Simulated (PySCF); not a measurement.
C2H8AlFO, neutral, multiplicity 1. Atoms are numbered in the order given.

```xyz
13

Al     0.2693    -1.2473    -0.1169
H      1.6358    -1.5844     0.6265
H      0.1218    -1.4465    -1.6938
F     -1.1675    -1.4810     0.7566
C      1.3584     1.4631    -0.4890
O      0.2602     0.7217     0.0340
C     -0.9979     1.4031     0.0295
H      1.4779     2.3958     0.0840
H      2.2544     0.8394    -0.3689
H      1.1956     1.6897    -1.5556
H     -1.2877     1.6519    -1.0049
H     -0.9157     2.3194     0.6344
H     -1.7203     0.7082     0.4736
```

Geometry optimised at ωB97X-D3(BJ)/def2-SVP. The structure was generated by enumeration; whether it is a known compound was not checked.

Vertical ionisation energy (IE) and electron affinity (EA) in eV. Rows of orbital energies are one-electron estimates. Where ΔSCF, EOM or ADC give a negative EA the extra electron is unbound and the value depends on the basis.

```
level                                           IE     EA
--------------------------------------------  ----  -----
−ε(HOMO), −ε(LUMO), M06-2X/def2-TZVP (PySCF)  8.73  -0.93
−ε(HOMO), −ε(LUMO), PBE/def2-TZVP (PySCF)     6.23   0.53
```
